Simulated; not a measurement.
Reactions of `CC[SiH](F)[AlH2]`.

Program: an electronic-structure code. Geometries: PBE0-D4/def2-TZVP. ΔE: electronic, gas phase. CCSD(T)/CBS adds triple-zeta CCSD(T) − MP2 to the extrapolated MP2 energy (def2 sets, frozen cores). This one scheme is used for every species. One conformer a species, not always the lowest. Close contacts that the SMILES don't draw, and that count in the energies: S···Al 2.51 Å in `CC[SiH]([AlH2])S`.

Problem. Order these by ΔE at CCSD(T)/CBS, lowest first. (Best estimate.)
A. `CC[SiH](F)[AlH2]` + `N=CO` → `N=C[O][AlH2]` + `CC[SiH2]F`
B. `CC[SiH](F)[AlH2]` + H–F → `F[SiH](F)[AlH2]` + ethane
C. `CC[SiH](F)[AlH2]` + H–F → `FC[SiH](F)[AlH2]` + CH₄
D. `CC[SiH](F)[AlH2]` → `[AlH3]` + `CC[Si]F`
E. `CC[SiH](F)[AlH2]` + H₂S → `CC[SiH]([AlH2])S` + H–F
F. `CC[SiH](F)[AlH2]` → `C[Si](C)(F)[AlH2]`
G. `CC[SiH](F)[AlH2]` + `NBO` → `OB[NH][AlH2]` + `CC[SiH2]F`

Solution. B (-35.4 kcal/mol), A (-32.7 kcal/mol), G (-24.4 kcal/mol), F (-13.6 kcal/mol), E (+11.4 kcal/mol), C (+15.6 kcal/mol), D (+44.4 kcal/mol).

Largest T1 diagnostic: 0.015, for `N=C[O][AlH2]`.

Wall times of runs on species here: PBE0-D4/def2-TZVP vibrational analysis (14 runs), 1.2 s to 3.3 min each. They ran on 2 to 4 threads of various AMD EPYC, Arm Neoverse and Intel Xeon processors (where recorded), plus one NVIDIA H100 GPU for one of the runs. Some shared hosts and GPUs; development build.
